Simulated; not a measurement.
Reactions of `CC(C)[NH][Hf]([Cl])([Cl])[Cl]`.

Isolated molecules relaxed with PBE0-D4/def2-TZVP; ΔE leaves out vibrations. CCSD(T)/CBS adds triple-zeta CCSD(T) − MP2 to the extrapolated MP2 energy (def2 sets, frozen cores). This one scheme is used for every species. Elements past krypton have def2 core potentials. For Br, Ga, Hf, In, Se outer-core shells are correlated without core-valence functions, which leaves a few kJ/mol of doubt a bond. Scalar relativity is left out up to krypton. One conformer a species, not always the lowest.

Question: Order these by ΔE at CCSD(T)/CBS, lowest first. (Estimate.)
A. `CC(C)[NH][Hf]([Cl])([Cl])[Cl]` + CH₄ → `[CH3][Hf]([Cl])([Cl])[Cl]` + `CC(C)N`
B. `CC(C)[NH][Hf]([Cl])([Cl])[Cl]` + HBr → `[Cl][Hf]([Cl])([Cl])[Br]` + `CC(C)N`
C. `CC(C)[NH][Hf]([Cl])([Cl])[Cl]` + `[OH][GaH][OH]` → `CC(C)[O][GaH][OH]` + `[NH2][Hf]([Cl])([Cl])[Cl]`
D. `CC(C)[NH][Hf]([Cl])([Cl])[Cl]` + `[NH2][InH][Cl]` → `[NH2][Hf]([Cl])([Cl])[Cl]` + `CC(C)[NH][InH][Cl]`
E. `CC(C)[NH][Hf]([Cl])([Cl])[Cl]` + H₂Se → `[Cl][Hf]([Cl])([Cl])[SeH]` + `CC(C)N`

Answer: B (-73.4 kJ/mol), E (-13.1 kJ/mol), D (+7.1 kJ/mol), C (+24.0 kJ/mol), A (+127.6 kJ/mol).

Largest T1 diagnostic: 0.015, for `[OH][GaH][OH]`.

Wall-clock times of runs on species here: PBE0-D4/def2-TZVP vibrational analysis (11 runs), 1.7 s to 3.8 min each. They ran on 2 to 5 threads of various AMD EPYC and Arm Neoverse processors (where recorded), plus one NVIDIA H100 GPU for one of the runs. Some shared hosts and GPUs; development build.
